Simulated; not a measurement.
The terbium ion Tb3+, 62 electrons, occupied as [Xe] 4f8. Calculated with a radial shooting solver on a logarithmic mesh with Libxc functionals: Dirac Kohn-Sham, PBE, spin-unpolarised, spherical densities, point nucleus; open shells fill j = l - 1/2 first.

Normalised radial functions P(r) = r R(r) (large component), r in bohr:

r            5p1/2    5d3/2
0.0008907   0.0029   0.0000
0.001188    0.0040   0.0000
0.001597    0.0056   0.0000
0.00213     0.0080   0.0000
0.002841    0.0115   0.0001
0.00379     0.0169   0.0001
0.005095    0.0252   0.0003
0.006795    0.0373   0.0006
0.009063    0.0551   0.0013
0.01209     0.0804   0.0027
0.01625     0.1154   0.0056
0.02168     0.1571   0.0114
0.02891     0.2002   0.0223
0.03856     0.2293   0.0419
0.05184     0.2173   0.0754
0.06915     0.1338   0.1225
0.09223    -0.0306   0.1770
0.123      -0.2281   0.2157
0.1654     -0.3335   0.1960
0.2206     -0.1995   0.0803
0.2942      0.1572  -0.1176
0.3924      0.4699  -0.2978
0.5276      0.3844  -0.3125
0.7036     -0.1338  -0.0941
0.9385     -0.7166   0.2661
1.252      -0.9682   0.5970
1.683      -0.7927   0.7531
2.245      -0.4320   0.6792
2.994      -0.1531   0.4576
3.993      -0.0317   0.2149
5.368      -0.0030   0.0603
7.16       -0.0001   0.0095

5p1/2: eigenvalue -56.079 eV, 3 radial nodes at r = 0.0881, 0.262, 0.661 bohr, <r> = 1.44 bohr, 90 % of the charge inside 2.10 bohr. 5d3/2 (empty): eigenvalue -25.021 eV, 2 radial nodes at r = 0.250, 0.763 bohr, <r> = 2.12 bohr, 90 % of the charge inside 3.19 bohr.

Cost: the calculation behind this took 0.18 s of wall time on one thread (processor not recorded).
